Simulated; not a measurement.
`[CH3][In]([F])[Cl]` + H₂O → `[CH3][In]([OH])[F]` + HCl at 298.15 K and 1 bar (formal hydrolysis of the In–Cl bond).

Program: an electronic-structure code. Geometries: PBE0-D4/def2-TZVP. ΔE: electronic, gas phase. CCSD(T)/CBS is the MP2 limit (def2-TZVPP, def2-QZVPP) plus CCSD(T) − MP2 in def2-TZVPP, frozen cores. This one scheme is used for every species. def2 core potentials past Kr. For In outer-core shells are correlated without core-valence functions, which leaves a few kJ/mol of doubt a bond. Each species was taken in one conformer, which may not be the lowest.

```
             species  CCSD(T)/CBS energy (Eh)  H − E (kJ/mol)  S (J/(mol·K))
`[CH3][In]([F])[Cl]`               -789.33016           121.3          366.9
                 H₂O                -76.37941            66.4          188.7
`[CH3][In]([OH])[F]`               -405.29320           153.3          365.8
                 HCl               -460.38127            26.6          186.8
```

H − E and S are ideal-gas, rigid-rotor, harmonic terms from PBE0-D4/def2-TZVP, for one conformer and one mirror image of each species. 1 Eh = 2625.50 kJ/mol, R = 8.31446 J/(mol·K).

Task: By hand: ΔE, ΔH, ΔS and ΔG.

Result: ΔE = (-405.29320) + (-460.38127) − (-789.33016) − (-76.37941) = 0.03510 Eh = 92.2 kJ/mol. Δ(H − E) = 153.3 + 26.6 − 121.3 − 66.4 = -7.8, so ΔH = 84.4 kJ/mol. ΔS = 365.8 + 186.8 − 366.9 − 188.7 = -3.0 J/(mol·K). ΔG = 84.4 − 298.15 × (-3.0)/1000 = 85.3 kJ/mol.

Task: By hand: the equilibrium constant, and the temperature at which ΔG would vanish if ΔH and ΔS stayed fixed.

Result: log₁₀ K = −ΔG/(RT ln 10) = -14.9. ΔH and −TΔS have one sign here, so there is no such temperature.

The number of gas molecules stays the same, so ΔS is small and ΔH decides. A doubt of 5 kJ/mol in ΔE shifts log₁₀ K by 0.9 here. Other conformers and mirror images would add mixing entropy, several J/(mol·K) or more a flexible species. Modes under 60 cm⁻¹, often nearly free rotors, make the harmonic entropy too high. These are equilibria of isolated gas molecules and say nothing of rates. Largest T1 diagnostic: 0.016 (customary marks: 0.02 for closed shells, 0.045 for open ones).

ΔS is within the doubt of such terms, so its sign, and with it that verdict, could turn.

Wall times of runs on species here (2 to 8 atoms): CCSD(T)/def2-QZVPP single point (2 runs), 0.95 to 1.4 s each on 2 threads; PBE0-D4/def2-TZVPP single point (4 runs), 0.2 to 3.1 s each on 2 to 4 threads; PBE0-D4/def2-TZVP relaxation (4 runs), 0.65 to 24 s each on 2 to 4 threads; MP2/def2-QZVPP single point (2 runs), 11 to 18 s each on 2 to 4 threads; CCSD(T)/def2-TZVPP single point (4 runs), 0.25 s to 2.5 min each on 2 to 4 threads; PBE0-D4/def2-TZVP vibrational analysis (4 runs), 0.8 s to 2.3 min each on 2 to 4 threads. The processor wasn't recorded. The program was a development build.
